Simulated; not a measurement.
# Nudged elastic band run: GeH7Si

Input:

```yaml
crystal:
  periodic: [false, false, false]
  atoms:
    - { symbol: H, position_ang: [-0.161039, 0.450417, -0.212867] }
    - { symbol: Ge, position_ang: [-0.32688, 1.691551, -1.141621] }
    - { symbol: Si, position_ang: [0.285323, -1.816249, 1.29877] }
    - { symbol: H, position_ang: [-0.779112, 1.224788, -2.547568] }
    - { symbol: H, position_ang: [-1.394204, 2.63959, -0.542633] }
    - { symbol: H, position_ang: [1.02594, 2.438119, -1.247289] }
    - { symbol: H, position_ang: [1.43227, -2.242279, 0.419437] }
    - { symbol: H, position_ang: [0.747598, -1.55882, 2.708422] }
    - { symbol: H, position_ang: [-0.829796, -2.827315, 1.265347] }
magnetization:
  spin_polarized: true
  initial_magnetization: 1
basis:
  gaussian: { orbitals: def2-SVP }
hamiltonian:
  xc: pbe
  dispersion: d4
neb:
  order_check: false
  images: 7
  f_tol: 0.03
  max_iterations: 60
  final_atoms:
    - { symbol: H, position_ang: [-0.04037759, -0.46646365, 0.46387782] }
    - { symbol: Ge, position_ang: [-0.51687075, 1.96570386, -1.14945729] }
    - { symbol: Si, position_ang: [0.35973003, -1.74835237, 1.15069963] }
    - { symbol: H, position_ang: [-0.83670562, 1.17485762, -2.45070535] }
    - { symbol: H, position_ang: [-1.42788534, 3.22261957, -1.03529916] }
    - { symbol: H, position_ang: [0.98433151, 2.37337067, -1.11563418] }
    - { symbol: H, position_ang: [1.52206319, -2.36455708, 0.4237806] }
    - { symbol: H, position_ang: [0.75598237, -1.45314427, 2.57020182] }
    - { symbol: H, position_ang: [-0.80016779, -2.70423235, 1.14253413] }
  initial_path:
    images:
      - { positions_ang: [[-0.161039, 0.450417, -0.212867], [-0.32688, 1.691551, -1.141621], [0.285323, -1.816249, 1.29877], [-0.779112, 1.224788, -2.547568], [-1.394204, 2.63959, -0.542633], [1.02594, 2.438119, -1.247289], [1.43227, -2.242279, 0.419437], [0.747598, -1.55882, 2.708422], [-0.829796, -2.827315, 1.265347]] }
      - { positions_ang: [[-0.15882029, 0.32595094, -0.1034839], [-0.34966055, 1.66094075, -1.08416616], [0.29796122, -1.77167245, 1.24367129], [-0.76622953, 1.18833776, -2.49093329], [-1.37741096, 2.67871695, -0.6011681], [1.00966473, 2.37677098, -1.20928501], [1.43959679, -2.22638131, 0.39686943], [0.73555686, -1.48580712, 2.64111161], [-0.83055828, -2.7470545, 1.20738211]] }
      - { positions_ang: [[-0.15660158, 0.20148488, 0.00589921], [-0.37244109, 1.6303305, -1.02671131], [0.31059945, -1.7270959, 1.18857258], [-0.75334707, 1.15188752, -2.43429858], [-1.36061791, 2.71784391, -0.65970319], [0.99338946, 2.31542295, -1.17128102], [1.44692359, -2.21048361, 0.37430187], [0.72351573, -1.41279424, 2.57380122], [-0.83132057, -2.66679399, 1.14941722]] }
      - { positions_ang: [[-0.15438287, 0.07701882, 0.11528231], [-0.39522164, 1.59972025, -0.96925647], [0.32323767, -1.68251935, 1.13347387], [-0.7404646, 1.11543727, -2.37766386], [-1.34382487, 2.75697086, -0.71823829], [0.97711419, 2.25407493, -1.13327703], [1.45425038, -2.19458592, 0.3517343], [0.71147459, -1.33978137, 2.50649083], [-0.83208285, -2.58653349, 1.09145233]] }
      - { positions_ang: [[-0.15216416, -0.04744725, 0.22466542], [-0.41800219, 1.56911, -0.91180162], [0.33587589, -1.6379428, 1.07837516], [-0.72758213, 1.07898703, -2.32102915], [-1.32703183, 2.79609781, -0.77677338], [0.96083892, 2.19272691, -1.09527304], [1.46157717, -2.17868823, 0.32916673], [0.69943346, -1.26676849, 2.43918044], [-0.83284513, -2.50627298, 1.03348744]] }
      - { positions_ang: [[-0.12421752, -0.15220135, 0.28446852], [-0.44271933, 1.66825846, -0.97121554], [0.34183942, -1.6655452, 1.09645628], [-0.754863, 1.10295468, -2.3534482], [-1.35224521, 2.90272825, -0.84140483], [0.96671207, 2.23788785, -1.10036332], [1.47669868, -2.22515544, 0.3528202], [0.71357069, -1.31336244, 2.47193579], [-0.8246758, -2.55576282, 1.06074911]] }
      - { positions_ang: [[-0.09627088, -0.25695545, 0.34427162], [-0.46743647, 1.76740693, -1.03062946], [0.34780296, -1.69314759, 1.11453739], [-0.78214387, 1.12692233, -2.38586725], [-1.37745859, 3.00935869, -0.90603627], [0.97258521, 2.28304879, -1.10545361], [1.49182018, -2.27162265, 0.37647366], [0.72770791, -1.35995638, 2.50469113], [-0.81650646, -2.60525267, 1.08801079]] }
      - { positions_ang: [[-0.06832424, -0.36170955, 0.40407472], [-0.49215361, 1.8665554, -1.09004337], [0.35376649, -1.72074998, 1.13261851], [-0.80942475, 1.15088997, -2.4182863], [-1.40267197, 3.11598913, -0.97066772], [0.97845836, 2.32820973, -1.1105439], [1.50694169, -2.31808986, 0.40012713], [0.74184514, -1.40655033, 2.53744647], [-0.80833712, -2.65474251, 1.11527246]] }
      - { positions_ang: [[-0.04037759, -0.46646365, 0.46387782], [-0.51687075, 1.96570386, -1.14945729], [0.35973003, -1.74835237, 1.15069963], [-0.83670562, 1.17485762, -2.45070535], [-1.42788534, 3.22261957, -1.03529916], [0.98433151, 2.37337067, -1.11563418], [1.52206319, -2.36455708, 0.4237806], [0.75598237, -1.45314427, 2.57020182], [-0.80016779, -2.70423235, 1.14253413]] }
```

Command:

```bash
$ dft run input.yaml --threads 2 --pin off --max-ram 3072MiB --backend cpu --events-out ev --progress --plain --runs-dir out
```

Output, in part (warnings, iteration lines, the closing report on the highest movable image, with atoms numbered from 0):

```
NEB end point (image 0): max|allowed force component| = 2.347e-2 eV/Å (the criterion of neb.relax_end_points is 1.000e-2)
NEB end point (image 8): max|allowed force component| = 1.816e-2 eV/Å (the criterion of neb.relax_end_points is 1.000e-2)
NEB iter   1: max|band force component| = 1.962e0 eV/Å  barrier→ = 0.3466 eV  barrier← = 0.5463 eV  Δτ_max = 0.2000 Å  (236 SCF iters)
NEB iter   2: max|band force component| = 6.425e-1 eV/Å  barrier→ = 0.0503 eV  barrier← = 0.2501 eV  Δτ_max = 0.1345 Å  (197 SCF iters)
NEB iter   3: max|band force component| = 2.959e-1 eV/Å  barrier→ = 0.0212 eV  barrier← = 0.2209 eV  CI = image 3  Δτ_max = 0.0815 Å  (199 SCF iters)
NEB iter   4: max|band force component| = 1.211e-1 eV/Å  barrier→ = 0.0132 eV  barrier← = 0.2130 eV  CI = image 3  Δτ_max = 0.0587 Å  (183 SCF iters)
NEB iter   5: max|band force component| = 5.324e-2 eV/Å  barrier→ = 0.0118 eV  barrier← = 0.2115 eV  CI = image 3  Δτ_max = 0.0821 Å  (189 SCF iters)
NEB iter   6: max|band force component| = 3.392e-2 eV/Å  barrier→ = 0.0110 eV  barrier← = 0.2108 eV  CI = image 3  Δτ_max = 0.0785 Å  (179 SCF iters)
NEB iter   7: max|band force component| = 2.161e-2 eV/Å  barrier→ = 0.0105 eV  barrier← = 0.2102 eV  CI = image 3  Δτ_max = 0.0000 Å  (379 SCF iters)
Total energy: -64484.73240225 eV, -2369.7702064614 hartree
Atom 0 at    -0.143818     0.207245    -0.015389 Å, force    -0.003323    -0.000011     0.000468 eV/Å
Atom 1 at    -0.298699     1.500054    -1.004742 Å, force     0.004950    -0.006411     0.002099 eV/Å
Atom 2 at     0.257131    -1.545634     1.096576 Å, force     0.008562     0.001178    -0.008789 eV/Å
Atom 3 at    -0.737891     1.013800    -2.410444 Å, force     0.000017    -0.000483    -0.003981 eV/Å
Atom 4 at    -1.362964     2.469674    -0.429930 Å, force    -0.009792     0.006301     0.006725 eV/Å
Atom 5 at     1.069097     2.224099    -1.105517 Å, force     0.003121     0.003337    -0.003040 eV/Å
Atom 6 at     1.413819    -2.071462     0.289941 Å, force     0.010305    -0.010577    -0.002353 eV/Å
Atom 7 at     0.689976    -1.273590     2.512818 Å, force    -0.000169     0.008226     0.010649 eV/Å
Atom 8 at    -0.886550    -2.524384     1.066685 Å, force    -0.013671    -0.001560    -0.001778 eV/Å
Dipole moment:    -0.019412     0.061520    -0.032869 e Å
```

The run converged. A vibrational analysis at the climbing image gives 2 clearly imaginary modes (93i, 87i cm⁻¹): a point of higher order, so a lower path passes nearby.

Final band (atoms are numbered from 1 in the order of the input):

```json
{"image": "0", "path coordinate (Å)": "0.00", "energy (eV)": "0.000", "H1–Ge2 (Å)": "1.56", "H1–Si3 (Å)": "2.76"}
{"image": "1", "path coordinate (Å)": "0.29", "energy (eV)": "0.002", "H1–Ge2 (Å)": "1.57", "H1–Si3 (Å)": "2.56"}
{"image": "2", "path coordinate (Å)": "0.58", "energy (eV)": "0.007", "H1–Ge2 (Å)": "1.59", "H1–Si3 (Å)": "2.35"}
{"image": "3", "path coordinate (Å)": "0.88", "energy (eV)": "0.010", "H1–Ge2 (Å)": "1.64", "H1–Si3 (Å)": "2.11"}
{"image": "4", "path coordinate (Å)": "1.25", "energy (eV)": "-0.056", "H1–Ge2 (Å)": "1.99", "H1–Si3 (Å)": "1.68"}
{"image": "5", "path coordinate (Å)": "1.61", "energy (eV)": "-0.153", "H1–Ge2 (Å)": "2.35", "H1–Si3 (Å)": "1.54"}
{"image": "6", "path coordinate (Å)": "1.98", "energy (eV)": "-0.180", "H1–Ge2 (Å)": "2.57", "H1–Si3 (Å)": "1.52"}
{"image": "7", "path coordinate (Å)": "2.35", "energy (eV)": "-0.195", "H1–Ge2 (Å)": "2.73", "H1–Si3 (Å)": "1.51"}
{"image": "8", "path coordinate (Å)": "2.72", "energy (eV)": "-0.200", "H1–Ge2 (Å)": "2.96", "H1–Si3 (Å)": "1.51"}
```

The run took 66 s on 2 threads of Intel(R) Xeon(R) Platinum 8488C (Sapphire Rapids), with other jobs on the host, peak memory 0.16 GiB.
